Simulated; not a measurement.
SiHMe2(N(SiMe3)2) (C8H25NSi3), relaxed as a singlet with RKS r2SCAN-D4/def2-SVP, starting from the GFN2-xTB geometry. Force threshold 0.03 eV/Å.

Start:

```xyz
37

Si   -1.633   -0.741    0.810
H    -1.461   -2.141    1.224
C    -2.041    0.310    2.342
H    -2.985    0.006    2.783
H    -2.111    1.366    2.104
H    -1.272    0.198    3.100
C    -3.071   -0.736   -0.438
H    -3.618    0.200   -0.437
H    -3.779   -1.522   -0.194
H    -2.717   -0.915   -1.448
N    -0.113   -0.200    0.114
Si    1.268   -1.294    0.121
C     2.939   -0.385    0.229
C     1.253   -2.437    1.648
C     1.193   -2.361   -1.460
Si    0.033    1.403   -0.600
C    -1.644    2.247   -0.925
C     0.867    1.299   -2.314
C     0.998    2.555    0.578
H     3.058    0.103    1.191
H     3.066    0.366   -0.541
H     3.751   -1.099    0.125
H     0.917   -1.910    2.535
H     2.250   -2.817    1.847
H     0.602   -3.291    1.507
H     1.325   -1.759   -2.354
H     1.964   -3.125   -1.461
H     0.232   -2.859   -1.540
H    -2.216    1.729   -1.686
H    -1.477    3.260   -1.280
H    -2.256    2.314   -0.034
H     0.269    0.709   -3.001
H     0.977    2.290   -2.744
H     1.852    0.850   -2.272
H     0.951    3.585    0.238
H     2.045    2.283    0.652
H     0.581    2.520    1.580
```

| step | energy (eV) | largest force component (eV/Å) | SCF passes |
| --- | --- | --- | --- |
| 1 | -33808.9125 | 0.938 | 20 |
| 2 | -33809.0855 | 0.356 | 19 |
| 3 | -33809.1075 | 0.093 | 19 |
| 4 | -33809.1105 | 0.150 | 19 |
| 5 | -33809.1106 | 0.042 | 19 |
| 6 | -33809.1135 | 0.022 | 19 |

Force components are those of the run's own axes.

End:

```xyz
37

Si   -1.6500   -0.7345    0.7857
H    -1.4609   -2.1698    1.1632
C    -2.1089    0.2231    2.3387
H    -3.0471   -0.1582    2.7750
H    -2.2469    1.2977    2.1367
H    -1.3164    0.1273    3.0985
C    -3.0865   -0.7178   -0.4317
H    -3.5315    0.2775   -0.5728
H    -3.8786   -1.3852   -0.0521
H    -2.7740   -1.0986   -1.4177
N    -0.1137   -0.1782    0.1187
Si    1.2654   -1.2983    0.1278
C     2.9102   -0.3793    0.2226
C     1.2591   -2.4263    1.6379
C     1.2243   -2.3603   -1.4256
Si    0.0584    1.4306   -0.6025
C    -1.6104    2.2597   -0.8874
C     0.8620    1.3177   -2.3042
C     1.0410    2.5787    0.5210
H     3.0204    0.1265    1.1959
H     3.0784    0.3664   -0.5680
H     3.7212   -1.1237    0.1482
H     1.0644   -1.8629    2.5657
H     2.2563   -2.8886    1.7357
H     0.5199   -3.2380    1.5752
H     1.3035   -1.7463   -2.3372
H     2.0469   -3.0950   -1.4390
H     0.2755   -2.9198   -1.4835
H    -2.2036    1.7480   -1.6606
H    -1.4168    3.2844   -1.2478
H    -2.2295    2.3488    0.0192
H     0.2322    0.7162   -2.9807
H     0.9551    2.3248   -2.7446
H     1.8658    0.8672   -2.2968
H     1.0724    3.5985    0.1013
H     2.0788    2.2471    0.6717
H     0.5635    2.6405    1.5133
```

By distances, no bond broke or formed. The bond that changes most is Si16–C19, from 1.91 to 1.88 Å (atoms count from 1).

No frequencies were taken in this run, so the end may be a saddle point.

Hardware: 2 threads of AMD EPYC 7R13 on a shared host and a share (18 GiB) of an NVIDIA H100 80GB HBM3. Wall time 17 s, peak host memory 0.99 GiB.
